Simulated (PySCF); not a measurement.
**AtO and its ions**

PBE; PySCF, scalar-relativistic core potentials, basis sets At cc-pVDZ-PP with ECP60, O cc-pVDZ. Neutral (UKS): doublet (π ↑), Re = 2.054 Å, ωe = 590 cm⁻¹, De = 2.59 eV, HOMO -5.26 eV, LUMO -5.03 eV.

AtO⁺ (UKS): triplet (π ↑↑), Re = 1.977 Å, ωe = 690 cm⁻¹. The energies at the minima are -337.55742 hartree for AtO and -337.22813 for AtO⁺.

Problem. Work out the adiabatic ionisation energy, without and with harmonic zero-point energies (1 hartree = 27.2114 eV, 1 eV = 8065.5 cm⁻¹), and the change of the bond length.

Solution. At PBE: 0.32929 hartree = 8.960 eV between the minima; the zero-point term (690.0 − 590.0)/2 cm⁻¹ = +0.006 eV makes it 8.967 eV. Re changes by -7.7 pm against the neutral. The electron leaves a π orbital, and the shorter bond of the ion fits an antibonding orbital, or a change in how ionic the bond is.

These are scalar-relativistic numbers at best; spin–orbit coupling would shift them, the dissociation energy most. States were picked by a PBE0 search and need not be the measured ground states.
